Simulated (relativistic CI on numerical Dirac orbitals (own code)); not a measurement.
## Np6+: N4,5 absorption edge

Computed with this model: Dirac-Coulomb-Breit CI, KLI orbitals optimised for each configuration, model QED, valence Slater integrals scaled by 0.9, multiplet model of core-to-valence dipole absorption; configurations [Rn] 5f → [Kr] 4d9 4f14 5s2 5p6 5d10 5f2 6s2 6p6; 300 K; Lorentzian 4.5 eV and Gaussian 0.5 eV FWHM. Energies are those of the free ion, without screening or charge transfer. The branching ratio is the share of the lower-energy edge in the whole absorption, uncertain by about 0.02 where the edges overlap. S is read from ⟨S²⟩ = S(S + 1).

Computed curve for free ion, scaled to 100 at the maximum (points under 2 are left out and the grid is thinned):

Energy (eV), Intensity and a bar:
```
    763.5        2.0 
    764.5        2.3 
    765.5        2.6 
    766.5        3.0 
    767.5        3.4 
    768.5        4.0 #
    769.5        4.8 #
    770.5        5.7 #
    772.0        7.9 ##
    773.0       10.0 ##
    774.0       13.1 ###
    775.0       17.8 #####
    776.0       25.4 #######
    777.0       37.7 ###########
    778.0       56.9 #################
    779.0       81.5 #########################
    780.0       99.2 ##############################
    781.0       94.5 #############################
    782.0       71.8 ######################
    783.0       48.2 ##############
    784.0       31.9 #########
    785.0       21.9 ######
    786.0       15.8 ####
    787.5       10.4 ###
    788.5        8.2 ##
    789.5        6.6 #
    790.5        5.5 #
    791.5        4.6 #
    792.5        4.0 #
    793.5        3.4 
    794.5        3.0 
    795.5        2.7 
    796.5        2.5 
    797.5        2.2 
    798.5        2.1 
    810.5        2.0 
    811.5        2.2 
    813.0        2.7 
    814.0        3.1 
    815.0        3.6 
    816.0        4.4 #
    817.0        5.6 #
    818.0        7.3 ##
    819.0        9.9 ##
    820.0       14.3 ####
    821.0       21.5 ######
    822.0       32.4 #########
    823.0       43.2 #############
    824.0       45.1 #############
    825.0       37.3 ###########
    826.0       27.0 ########
    827.0       18.6 #####
    828.5       10.7 ###
    829.5        7.8 ##
    830.5        5.9 #
    831.5        4.7 #
    832.5        3.7 #
    833.5        3.0 
    834.5        2.5 
    835.5        2.1
```

The ground state has S = 0.50, and the centroid lies at 794.02 eV.
